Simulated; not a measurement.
Geometry optimisation, DFT PBE, scalar-relativistic, plane waves, PAW.

Input:

```yaml
accuracy: low
crystal:
  lattice:
    - [7.3, 0.0, 0.0]
    - [-3.65, 6.321985, 0.0]
    - [0.0, 0.0, 14.9]
  atoms:
    - { symbol: Hf, position: [0.0, 0.0, 0.1644295] }
    - { symbol: S, position: [0.3333333, 0.1666667, 0.261745] }
    - { symbol: S, position: [0.1666667, 0.3333333, 0.0671141] }
    - { symbol: Hf, position: [0.0, 0.5, 0.1644295] }
    - { symbol: S, position: [0.3333333, 0.6666667, 0.261745] }
    - { symbol: S, position: [0.1666667, 0.8333333, 0.0671141] }
    - { symbol: Hf, position: [0.5, 0.0, 0.1644295] }
    - { symbol: S, position: [0.8333333, 0.1666667, 0.261745] }
    - { symbol: S, position: [0.6666667, 0.3333333, 0.0671141] }
    - { symbol: Hf, position: [0.5, 0.5, 0.1644295] }
    - { symbol: S, position: [0.8333333, 0.6666667, 0.261745] }
    - { symbol: S, position: [0.6666667, 0.8333333, 0.0671141] }
    - { symbol: "N", position: [0.6771032, 0.8319173, 0.2651007], spin: 1.0 }
    - { symbol: H, position: [0.6384093, 0.9169104, 0.3053691] }
    - { symbol: H, position: [0.7157971, 0.7469242, 0.3053691] }
magnetization:
  spin_polarized: true
basis:
  ecutwfc: 420.0
kpoints:
  mp_grid: { grid: [2, 2, 1] }
hamiltonian:
  xc: pbe
scf:
  occupations: { method: fermi_dirac, width: 0.02 }
  lower_state_search: "off"
relax:
  f_tol: 0.08
  max_steps: 25
  adjacent_minimum: "off"
```

Launched with:

```bash
$ dft run input.yaml --threads 4 --pin off --max-ram 10240MiB --backend cpu --events-out ev --progress --plain --runs-dir out
```

Task: Where does it end, and by what steps?

Result: The forces met the threshold. The threshold is loose, so the end isn't yet a minimum. Limits of this set-up: coarse k mesh, slab without dipole correction, low accuracy level. After 20 steps the energy has fallen by 6.316 eV; H15 moved furthest, 1.90 Å. The start is strongly strained (largest force component 10 eV/Å), so its close contacts needn't be bonds. Parted: Hf1–N13, Hf7–N13, S11–H15.

| step | energy less start (eV) | largest force component (eV/Å) | accepted |
| --- | --- | --- | --- |
| 0 | 0.0000 | 9.614 | yes |
| 1 | -2.8621 | 4.708 | yes |
| 2 | -4.1074 | 1.549 | yes |
| 3 | -4.5748 | 1.225 | yes |
| 4 | -4.9687 | 0.810 | yes |
| 5 | -5.3126 | 0.468 | yes |
| 6 | -5.4190 | 0.842 | yes |
| 7 | -5.4756 | 0.511 | yes |
| 8 | -5.4743 | 0.638 | no |
| 9 | -5.5199 | 0.276 | yes |
| 10 | -5.5363 | 0.144 | yes |
| 11 | -5.5740 | 0.836 | yes |
| 12 | -5.6625 | 1.722 | yes |
| 13 | -5.8586 | 1.546 | yes |
| 14 | -6.0815 | 0.505 | yes |
| 15 | -6.2010 | 0.472 | yes |
| 16 | -6.2722 | 0.346 | yes |
| 17 | -6.2916 | 0.276 | yes |
| 18 | -6.3037 | 0.214 | yes |
| 19 | -6.3111 | 0.097 | yes |
| 20 | -6.3158 | 0.053 | yes |

```xyz
15
Lattice="7.3000 0.0000 0.0000 -3.6500 6.3220 0.0000 0.0000 0.0000 14.9000" Properties=species:S:1:pos:R:3
Hf 0.005 0.340 2.123
S 1.829 1.205 3.698
S 0.173 2.479 0.852
Hf -1.816 3.460 1.997
S -0.327 4.615 3.682
S -1.823 5.566 0.613
Hf 3.649 0.340 2.123
S 5.478 1.322 3.584
S 3.481 2.482 0.858
Hf 1.830 3.534 2.721
S 3.992 4.627 3.688
S 1.829 5.436 0.893
N 1.876 3.922 4.824
H 1.844 4.853 5.243
H 1.948 3.208 5.552
```

Time of the run: 54 s on 4 threads of AMD EPYC 9R45 96-Core Processor (Zen 5) (shared host), peak memory 1.8 GiB.
